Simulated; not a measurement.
Born–Oppenheimer molecular dynamics of BClFH5N2 (10 atoms, charge 0, multiplicity 1). It starts at the highest image of a converged band. Of that band: The profile has 3 maxima (images 2, 5, 7) with wells between them (images 3, 6): this band takes more than one step, which may be the mechanism or a detour left from its start path. A structure lower than the first end lies on the path between it and the top, so the climb from that side starts below the end, which may itself be a saddle point or a shallow side well. Neighbouring images differ by up to 1.3 eV, so the band resolves the path poorly. A vibrational analysis at the climbing image gives one clearly imaginary mode, 464i cm⁻¹: a first-order saddle point.

Method: RKS PBE-D4/def2-SVP.

```json
{
  "ensemble": "NVE (velocity Verlet)",
  "time step": "0.5 fs",
  "steps asked": "200",
  "starting velocities drawn for": "100 K",
  "seed": "8488"
}
```

Frames 2.5 fs apart, positions in Å, forces in eV/Å.

Velocities at 45 fs (Å/ps):

```
B -0.38 -17.48 7.28
F 0.75 -2.24 -8.31
N -2.46 -0.92 1.29
H -6.60 0.19 2.90
H 2.11 3.92 -2.21
N 2.39 1.82 0.22
H -11.05 -12.05 -10.45
H 3.58 -1.03 11.86
Cl -0.01 6.05 0.86
H 3.19 13.39 25.24
```

```xyz
10
Properties=species:S:1:pos:R:3:forces:R:3 time_fs=45 energy_less_start_eV=-0.327 T=417
B -0.053 0.090 -0.097 0.78 -0.89 -0.47
F -0.106 -0.247 1.323 0.15 -0.50 -0.54
N 1.198 0.213 -0.845 -1.45 -0.19 0.36
H 1.460 -0.601 -1.380 0.16 -0.38 -0.39
H 1.983 0.767 -0.563 0.57 0.35 0.48
N -1.265 -0.202 -0.754 -0.43 0.11 -0.38
H -2.085 -0.465 -0.211 -0.09 -0.04 0.03
H -1.498 0.111 -1.708 0.33 -0.17 0.48
Cl -0.020 2.300 0.825 -0.01 1.97 -0.07
H -0.066 1.252 1.607 -0.01 -0.26 0.48
10
Properties=species:S:1:pos:R:3:forces:R:3 time_fs=47.5 energy_less_start_eV=-0.396 T=483
B -0.051 0.044 -0.080 0.83 -0.36 -0.92
F -0.104 -0.253 1.301 0.16 -0.72 0.17
N 1.190 0.211 -0.840 -0.38 0.00 0.42
H 1.449 -0.610 -1.385 0.14 0.01 -0.19
H 1.997 0.781 -0.557 -0.41 -0.38 0.16
N -1.260 -0.198 -0.753 -0.97 -0.67 1.11
H -2.108 -0.494 -0.239 0.53 0.15 -0.19
H -1.482 0.107 -1.678 0.11 0.29 -0.91
Cl -0.020 2.317 0.828 -0.04 1.21 0.60
H -0.058 1.285 1.677 0.02 0.48 -0.26
10
Properties=species:S:1:pos:R:3:forces:R:3 time_fs=50 energy_less_start_eV=-0.448 T=534
B -0.045 -0.004 -0.069 0.57 0.05 -1.44
F -0.101 -0.262 1.281 0.21 -0.89 0.95
N 1.179 0.208 -0.835 0.18 -0.53 -0.04
H 1.446 -0.619 -1.399 0.00 0.60 0.18
H 1.992 0.775 -0.540 -0.57 -0.54 0.11
N -1.260 -0.196 -0.748 -0.66 -0.41 0.09
H -2.105 -0.516 -0.276 0.04 -0.01 0.13
H -1.456 0.118 -1.690 0.25 0.08 -0.30
Cl -0.020 2.335 0.831 -0.03 0.92 0.89
H -0.049 1.344 1.734 0.02 0.71 -0.57
10
Properties=species:S:1:pos:R:3:forces:R:3 time_fs=52.5 energy_less_start_eV=-0.508 T=592
B -0.036 -0.051 -0.066 0.05 0.32 -1.74
F -0.098 -0.274 1.263 0.28 -0.94 1.56
N 1.169 0.203 -0.829 -0.49 -0.83 -0.30
H 1.444 -0.596 -1.407 0.10 0.22 -0.13
H 1.958 0.742 -0.514 0.39 0.13 0.47
N -1.262 -0.196 -0.744 -0.12 0.12 -1.36
H -2.100 -0.539 -0.305 -0.49 -0.18 0.34
H -1.416 0.132 -1.718 0.30 -0.34 0.84
Cl -0.020 2.356 0.836 -0.01 1.42 0.33
H -0.039 1.441 1.762 -0.01 0.08 -0.01
10
Properties=species:S:1:pos:R:3:forces:R:3 time_fs=55 energy_less_start_eV=-0.552 T=634
B -0.027 -0.097 -0.072 -0.65 0.46 -1.53
F -0.094 -0.288 1.250 0.37 -0.87 1.81
N 1.157 0.195 -0.824 -0.09 -0.23 -0.12
H 1.450 -0.561 -1.424 0.27 -0.31 -0.57
H 1.942 0.713 -0.461 0.34 0.09 0.44
N -1.265 -0.196 -0.744 -0.34 -0.43 -0.32
H -2.118 -0.570 -0.318 0.18 0.14 -0.10
H -1.361 0.129 -1.706 -0.05 -0.14 0.08
Cl -0.020 2.378 0.841 0.01 1.98 -0.48
H -0.030 1.542 1.791 -0.03 -0.67 0.78
10
Properties=species:S:1:pos:R:3:forces:R:3 time_fs=57.5 energy_less_start_eV=-0.602 T=682
B -0.022 -0.140 -0.086 -1.22 0.49 -0.79
F -0.088 -0.305 1.242 0.43 -0.77 1.61
N 1.145 0.185 -0.820 1.56 -0.06 -0.33
H 1.469 -0.539 -1.469 0.03 0.24 -0.09
H 1.942 0.685 -0.385 -0.55 -0.52 -0.10
N -1.269 -0.198 -0.745 -0.28 -0.89 0.67
H -2.127 -0.593 -0.335 0.40 0.27 -0.29
H -1.308 0.118 -1.691 -0.35 0.15 -0.94
Cl -0.020 2.405 0.845 0.00 1.30 0.07
H -0.023 1.610 1.859 -0.03 -0.21 0.19
10
Properties=species:S:1:pos:R:3:forces:R:3 time_fs=60 energy_less_start_eV=-0.640 T=720
B -0.023 -0.181 -0.105 -1.29 0.55 0.08
F -0.082 -0.325 1.240 0.47 -0.66 1.07
N 1.139 0.176 -0.818 1.78 -0.46 -0.76
H 1.489 -0.504 -1.520 -0.19 0.58 0.34
H 1.916 0.631 -0.313 -0.31 -0.39 -0.16
N -1.275 -0.203 -0.745 0.41 -0.18 -1.03
H -2.118 -0.603 -0.366 -0.41 -0.11 0.06
H -1.274 0.112 -1.719 -0.43 -0.23 0.20
Cl -0.020 2.433 0.850 0.01 0.44 1.01
H -0.018 1.666 1.936 -0.04 0.45 -0.80
10
Properties=species:S:1:pos:R:3:forces:R:3 time_fs=62.5 energy_less_start_eV=-0.690 T=768
B -0.031 -0.218 -0.123 -0.75 0.68 0.75
F -0.073 -0.347 1.241 0.45 -0.55 0.37
N 1.141 0.164 -0.819 0.50 -0.46 -0.42
H 1.501 -0.438 -1.557 0.05 0.07 -0.15
H 1.874 0.555 -0.247 0.57 0.08 0.24
N -1.278 -0.209 -0.748 0.03 -0.07 -1.74
H -2.129 -0.618 -0.395 -0.39 -0.13 0.10
H -1.266 0.094 -1.740 -0.42 -0.35 0.68
Cl -0.020 2.462 0.856 0.01 0.38 0.92
H -0.015 1.745 1.971 -0.04 0.34 -0.74
10
Properties=species:S:1:pos:R:3:forces:R:3 time_fs=65 energy_less_start_eV=-0.732 T=808
B -0.043 -0.252 -0.137 0.04 0.83 1.09
F -0.064 -0.371 1.244 0.37 -0.45 -0.27
N 1.145 0.150 -0.821 0.19 -0.13 0.70
H 1.515 -0.367 -1.602 0.21 -0.20 -0.46
H 1.860 0.481 -0.172 0.32 -0.09 -0.19
N -1.283 -0.215 -0.759 -1.27 -0.84 -0.42
H -2.159 -0.637 -0.420 0.49 0.24 -0.10
H -1.282 0.058 -1.730 -0.30 0.06 -0.52
Cl -0.021 2.491 0.864 0.00 0.93 -0.23
H -0.014 1.841 1.966 -0.04 -0.37 0.38
10
Properties=species:S:1:pos:R:3:forces:R:3 time_fs=67.5 energy_less_start_eV=-0.731 T=808
B -0.055 -0.281 -0.146 0.63 1.01 0.97
F -0.053 -0.396 1.245 0.24 -0.38 -0.70
N 1.150 0.136 -0.820 0.64 -0.48 0.87
H 1.538 -0.303 -1.667 -0.21 0.23 0.43
H 1.864 0.401 -0.109 -0.16 -0.27 -0.87
N -1.292 -0.225 -0.771 -1.21 -0.78 -0.30
H -2.166 -0.645 -0.448 0.22 0.08 0.15
H -1.317 0.023 -1.744 -0.11 0.16 -0.69
Cl -0.021 2.523 0.872 0.00 1.05 -0.72
H -0.016 1.918 1.982 -0.03 -0.60 0.85
10
Properties=species:S:1:pos:R:3:forces:R:3 time_fs=70 energy_less_start_eV=-0.767 T=842
B -0.063 -0.304 -0.149 0.78 1.19 0.48
F -0.041 -0.422 1.244 0.11 -0.34 -0.95
N 1.157 0.120 -0.816 0.04 -0.82 0.58
H 1.550 -0.229 -1.710 -0.42 0.22 0.70
H 1.863 0.307 -0.093 0.27 -0.04 -0.51
N -1.306 -0.238 -0.786 -0.29 -0.14 -1.52
H -2.162 -0.650 -0.466 -0.57 -0.30 0.49
H -1.358 -0.004 -1.792 0.12 -0.13 0.61
Cl -0.021 2.556 0.878 0.00 0.34 0.40
H -0.019 1.963 2.040 -0.03 0.02 -0.29
10
Properties=species:S:1:pos:R:3:forces:R:3 time_fs=72.5 energy_less_start_eV=-0.801 T=875
B -0.068 -0.321 -0.149 0.54 1.31 -0.08
F -0.029 -0.449 1.241 -0.02 -0.30 -1.05
N 1.165 0.100 -0.809 -1.00 -0.74 1.06
H 1.539 -0.143 -1.717 -0.18 -0.13 -0.26
H 1.879 0.211 -0.106 0.77 0.14 0.13
N -1.321 -0.253 -0.806 -0.34 -0.50 -0.58
H -2.185 -0.668 -0.459 0.07 0.02 0.20
H -1.392 -0.037 -1.811 0.18 -0.09 0.47
Cl -0.021 2.590 0.885 -0.01 -0.06 1.06
H -0.025 2.007 2.084 -0.02 0.35 -0.96
```

Of the whole run (100 fs, mean temperature of the second half 844 K): The conserved energy stayed within 0.084 meV per atom of its start (net change -0.0014 meV per atom), so the integration is sound. The kinetic energy rose, since the run started high on the potential surface and went downhill. It ends in pieces (BFH4N2 + ClH), so much of that is their flight and rotation, not heat. A run of 0.1 ps of so small a system gives no equilibrium averages. The orbitals stay closed-shell, which can raise the energy where a bond breaks towards radicals; this wasn't checked here.

Run time: 5.2 min on 2 threads of Arm Neoverse V1, on a shared host, peak memory 0.13 GiB.
